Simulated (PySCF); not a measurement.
o-ethyltoluene, C9H12.
SMILES: `c1cc(c(cc1)CC)C`

Method: TDDFT PBE0/def2-SVPD, vertical, gas phase, core orbitals frozen in the response in PySCF. Geometry: PBE0-D3(BJ)/def2-SVP, one conformer, isolated molecule. Torsions of this conformer, `[CH3:1][CH2:2][c:3]1[cH:4][cH:5][cH:6][cH:7][c:8]1[CH3:9]`: C1–C2–C3–C4 -90°.

```csv
state,E (eV),E (kJ/mol),λ (nm),f,"main configurations (H = HOMO, L = LUMO)"
S1,5.31,512,233.6,0.0019,"H→L+1 (35%), H-1→L (28%), H→L (22%)"
S2,5.92,572,209.3,0.032,"H→L (45%), H→L+1 (22%), H-1→L+1 (18%)"
S3,6.56,633,189.1,0.066,"H→L+2 (82%), H-1→L+1 (10%)"
S4,6.74,650,184.1,0.418,"H-1→L (33%), H-1→L+2 (29%), H→L+1 (24%)"
S5,6.77,653,183.1,0.396,"H-1→L+1 (40%), H→L (18%), H→L+2 (12%)"
S6,6.88,664,180.1,0.276,"H-1→L+2 (58%), H→L+1 (10%), H-1→L (9%)"
S7,7.02,677,176.7,0.012,"H→L+3 (80%), H→L+4 (15%)"
S8,7.19,694,172.3,0.014,"H→L+4 (76%), H→L+3 (16%)"
S9,7.26,701,170.7,0.0032,H-1→L+3 (87%)
S10,7.37,711,168.2,0.031,H-1→L+4 (85%)
```

Triplets, Tamm–Dancoff:

| state | E (eV) | λ (nm) | main configurations (H = HOMO, L = LUMO) |
| --- | --- | --- | --- |
| T1 | 3.98 | 311.4 | H→L (40%), H-1→L+1 (22%), H→L+1 (19%) |
| T2 | 4.60 | 269.6 | H→L+1 (48%), H→L (29%), H-1→L+1 (12%) |
| T3 | 4.65 | 266.5 | H-1→L+1 (32%), H-1→L (29%), H→L (22%) |
| T4 | 5.04 | 245.8 | H-1→L (44%), H-1→L+1 (32%), H→L+1 (16%) |

The lowest singlet comes at 234 nm (512 kJ/mol) in the ultraviolet; it is very weak; its leading configuration is HOMO→LUMO+1 (35%). The most intense listed level is S4 at 6.74 eV (184 nm, f = 0.418), 1.43 eV above S1. Löwdin shares by element: HOMO carbon 72% or more (atoms not listed hold the other 28%); LUMO carbon 63% or more (atoms not listed hold the other 37%). Of the 10 states listed, 8 reach f = 0.01 and none stays under 0.0005. Orbital energies (eV): HOMO-3 -9.26, HOMO-2 -9.16, HOMO-1 -7.03, HOMO -6.79, LUMO -0.14, LUMO+1 -0.07, LUMO+2 0.78. Weighted by f, the mean energy of these states is 6.77 eV. No computed singlet lies in the visible range (380 to 750 nm); the lowest, at 234 nm, stands 2.05 eV above its violet end (3.26 eV). All these states lie below the vertical ionisation energy of 8.51 eV (ΔSCF). Singlets were solved by full linear response, triplets in the Tamm–Dancoff approximation.

On an Arm Neoverse V1 with one thread, shared host, this took 4.0 min of wall time.
